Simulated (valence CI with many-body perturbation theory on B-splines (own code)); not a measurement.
## Db⁷⁴⁺: calculated level list

Calculated by configuration interaction combined with many-body perturbation theory (CI+MBPT): three valence electrons over a frozen Dirac-Fock core [Ar] 3d10, radial functions for each j: 11 s, 11 p, 10 d, 8 f, 5 g, 2 h, with the one-electron correlation potential Σ1, the two-electron term Σ2, the three-electron term Σ3, Breit, model QED; selected CI, second order for the rest, scaled by the run's own slope (own B-spline code, finite nucleus).

The last digits are not significant, and no measured levels were compared; by estimate large intervals hold to a few tenths of a per cent, small ones and those within an open d or f shell to about a per cent.

Levels 91 to 135 of 188, with energies above the lowest level, (4s^2 4p1/2) J=1/2. "Leading %" is the weight of the configuration and term that name the level; weights of strongly mixed levels are sums over their largest components and can fall short, so below about 35 % the name and the second component can differ from the true leading terms, or belong to a minority configuration. In the jj column 3d3/2^4 stands for four electrons in 3d with j = 3/2. Lifetimes count E1, E2, E3, M1 and M2 decay at the calculated energies, and are blank where another channel may lead or the interval is too uncertain; long ones can be off by a factor of two.

| No. | Configuration | Term | J | E (× 10³ cm⁻¹) | Leading % | g | Lifetime | Leading jj |
| --- | --- | --- | --- | --- | --- | --- | --- | --- |
| 91 | 4s 4p 4f | 4D | 7/2 | 17877 | 22 | 1.112 | 112 fs | 4s 4p3/2 4f7/2 (55 %) |
| 92 | 4s 4p 4f | 2F | 5/2 | 17922 | 41 | 1.073 | 421 fs | 4s 4p3/2 4f7/2 (89 %) |
| 93 | 4s 4p 4f | 2D | 3/2 | 17996 | 79 | 0.849 | 671 fs | 4s 4p3/2 4f7/2 (92 %) |
| 94 | 4s 4p 4f | 2F | 7/2 | 18061 | 58 | 1.098 | 63.7 fs | 4s 4p3/2 4f7/2 (91 %) |
| 95 | 4s 4p 4f | 2G | 9/2 | 18067 | 78 | 1.124 | 64.7 fs | 4s 4p3/2 4f7/2 (98 %) |
| 96 | 4p 4d2 | 2P° | 1/2 | 18090 | 49 | 0.645 | 66.2 fs | 4p1/2 4d3/2^2 (99 %) |
| 97 | 4s 4p 4f | 2D | 5/2 | 18109 | 72 | 1.171 | 59.1 fs | 4s 4p3/2 4f7/2 (97 %) |
| 98 | 4p 4d2 | 2D° | 3/2 | 18132 | 42 | 0.796 | 32.9 fs | 4p1/2 4d3/2^2 (99 %) |
| 99 | 4s 4d2 | 4F | 9/2 | 18517 | 68 | 1.255 | 259 fs | 4s 4d5/2^2 (94 %) |
| 100 | 4s 4d2 | 2D | 5/2 | 18581 | 51 | 1.320 | 261 fs | 4s 4d5/2^2 (96 %) |
| 101 | 4s 4d2 | 2P | 3/2 | 18670 | 45 | 1.064 | 250 fs | 4s 4d5/2^2 (96 %) |
| 102 | 4s 4d2 | 2F | 7/2 | 18674 | 61 | 1.091 | 217 fs | 4s 4d5/2^2 (93 %) |
| 103 | 4s 4d2 | 2S | 1/2 | 18729 | 63 | 1.898 | 270 fs | 4s 4d5/2^2 (98 %) |
| 104 | 4p 4d2 | 4G° | 7/2 | 18894 | 45 | 1.004 | 427 fs | 4p1/2 4d3/2 4d5/2 (87 %) |
| 105 | 4p 4d2 | 2H° | 9/2 | 18913 | 43 | 0.988 | 493 fs | 4p1/2 4d3/2 4d5/2 (73 %) |
| 106 | 4p 4d2 | 2D° | 5/2 | 18919 | 22 | 1.033 | 361 fs | 4p1/2 4d3/2 4d5/2 (90 %) |
| 107 | 4p 4d2 | 4D° | 3/2 | 18958 | 38 | 1.126 | 439 fs | 4p1/2 4d3/2 4d5/2 (94 %) |
| 108 | 4p 4d2 | 4P° | 1/2 | 18983 | 50 | 1.770 | 551 fs | 4p1/2 4d3/2 4d5/2 (100 %) |
| 109 | 4p 4d2 | 2F° | 7/2 | 19087 | 20 | 1.064 | 65.2 fs | 4p1/2 4d3/2 4d5/2 (53 %) |
| 110 | 4p2 4f | 2G° | 7/2 | 19103 | 47 | 0.935 | 97.0 fs | 4p1/2 4p3/2 4f5/2 (84 %) |
| 111 | 4p2 4f | 2F° | 5/2 | 19108 | 23 | 1.067 | 67.5 fs | 4p1/2 4d3/2 4d5/2 (56 %) |
| 112 | 4p3 | 2P° | 3/2 | 19116 | 31 | 1.175 | 37.0 fs | 4p3/2^3 (61 %) |
| 113 | 4p2 4f | 4G° | 5/2 | 19125 | 43 | 0.886 | 79.6 fs | 4p1/2 4p3/2 4f5/2 (90 %) |
| 114 | 4p2 4f | 4F° | 3/2 | 19150 | 66 | 0.611 | 63.6 fs | 4p1/2 4p3/2 4f5/2 (86 %) |
| 115 | 4p 4d2 | 2P° | 3/2 | 19208 | 23 | 1.254 | 46.8 fs | 4p1/2 4d3/2 4d5/2 (81 %) |
| 116 | 4p2 4f | 2H° | 9/2 | 19222 | 37 | 1.015 | 136 fs | 4p1/2 4p3/2 4f5/2 (68 %) |
| 117 | 4p2 4f | 2F° | 5/2 | 19231 | 29 | 1.058 | 67.0 fs | 4p1/2 4p3/2 4f5/2 (55 %) |
| 118 | 4p2 4f | 2P° | 1/2 | 19258 | 62 | 0.432 | 108 fs | 4p1/2 4p3/2 4f5/2 (96 %) |
| 119 | 4p2 4f | 2D° | 3/2 | 19275 | 31 | 1.095 | 61.8 fs | 4p1/2 4p3/2 4f5/2 (63 %) |
| 120 | 4p2 4f | 4D° | 7/2 | 19321 | 20 | 1.137 | 64.7 fs | 4p1/2 4p3/2 4f5/2 (45 %) |
| 121 | 4p2 4f | 4F° | 9/2 | 19450 | 51 | 1.234 | 85.0 fs | 4p1/2 4p3/2 4f7/2 (99 %) |
| 122 | 4p2 4f | 2D° | 5/2 | 19469 | 53 | 1.210 | 96.0 fs | 4p1/2 4p3/2 4f7/2 (96 %) |
| 123 | 4p2 4f | 4D° | 7/2 | 19481 | 35 | 1.165 | 81.9 fs | 4p1/2 4p3/2 4f7/2 (77 %) |
| 124 | 4p2 4f | 2H° | 11/2 | 19482 | 63 | 1.140 | 128 fs | 4p1/2 4p3/2 4f7/2 (96 %) |
| 125 | 4p2 4f | 2F° | 7/2 | 19484 | 62 | 1.092 | 115 fs | 4p1/2 4p3/2 4f7/2 (94 %) |
| 126 | 4p2 4f | 2G° | 9/2 | 19497 | 65 | 1.098 | 130 fs | 4p1/2 4p3/2 4f7/2 (87 %) |
| 127 | 4p2 4f | 2P° | 3/2 | 19576 | 51 | 1.122 | 123 fs | 4p1/2 4p3/2 4f7/2 (93 %) |
| 128 | 4p2 4f | 2F° | 5/2 | 19585 | 51 | 0.974 | 89.1 fs | 4p1/2 4p3/2 4f7/2 (95 %) |
| 129 | 4s 4d 4f | 4H° | 7/2 | 19655 | 85 | 0.693 | 68.0 fs | 4s 4d3/2 4f5/2 (99 %) |
| 130 | 4s 4d 4f | 4F° | 3/2 | 19739 | 61 | 0.587 | 54.7 fs | 4s 4d3/2 4f5/2 (96 %) |
| 131 | 4s 4d 4f | 4H° | 9/2 | 19745 | 45 | 0.968 | 53.7 fs | 4s 4d3/2 4f5/2 (94 %) |
| 132 | 4s 4d 4f | 4F° | 5/2 | 19761 | 34 | 0.996 | 57.8 fs | 4s 4d3/2 4f5/2 (96 %) |
| 133 | 4s2 5s | 2S | 1/2 | 19835 | 99 | 1.991 | 12.8 fs | 4s^2 5s (99 %) |
| 134 | 4s 4d 4f | 4G° | 5/2 | 19840 | 61 | 0.723 | 50.2 fs | 4s 4d3/2 4f5/2 (96 %) |
| 135 | 4s 4d 4f | 4G° | 7/2 | 19872 | 41 | 1.001 | 51.1 fs | 4s 4d3/2 4f5/2 (93 %) |

Where two levels of one J and parity lie close, their mixing, g and order are uncertain.

Time and hardware: the calculation behind this needed 1.7 min on one thread of AMD EPYC 7R43 (Zen 3). The host was shared, so the time is rough.
